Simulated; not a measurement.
System: C4H8N, net charge 0, doublet state. It need not be the lowest isomer of its formula. SMILES: [NH]C1CCC1
Geometry from a B3LYP-D3(BJ)/def2-TZVP optimisation:
```xyz
13

C     -1.4797     0.2249     0.2610
C     -0.5610    -1.0190     0.1979
C      0.6640    -0.0828     0.2497
C     -0.2834     1.1057    -0.1700
N      1.7601    -0.3669    -0.6019
H     -1.7959     0.4481     1.2803
H     -2.3548     0.2338    -0.3866
H     -0.6063    -1.5134    -0.7729
H     -0.6584    -1.7652     0.9855
H      0.9935     0.0891     1.2849
H     -0.1285     2.0610     0.3292
H     -0.2507     1.2494    -1.2498
H      2.4410     0.3931    -0.4893
```
Charge 0, spin multiplicity 2.

Computed values are from the program. Valence correlation only, unless marked. Open shells are spin-unrestricted. Spin-orbit coupling is left out. Non-relativistic. CBS marks a two-point X^-3 extrapolation of the correlation energy; Hartree-Fock from the larger set. The bracket is a focal-point correction in the basis named.

```json
{
 "atomisation energy De": "5063.3 kJ/mol at RI-MP2/CBS(cc-pVTZ,cc-pVQZ)+[CCSD(T)-MP2]/cc-pVTZ",
 "total_energy": "-211.6250 Eh at RI-MP2/CBS(cc-pVTZ,cc-pVQZ)+[CCSD(T)-MP2]/cc-pVTZ",
 "dipole_moment": "1.93 D at CCSD(T)/aug-cc-pVDZ",
 "T1 diagnostic": "0.013 at CCSD/cc-pVTZ"
}
```
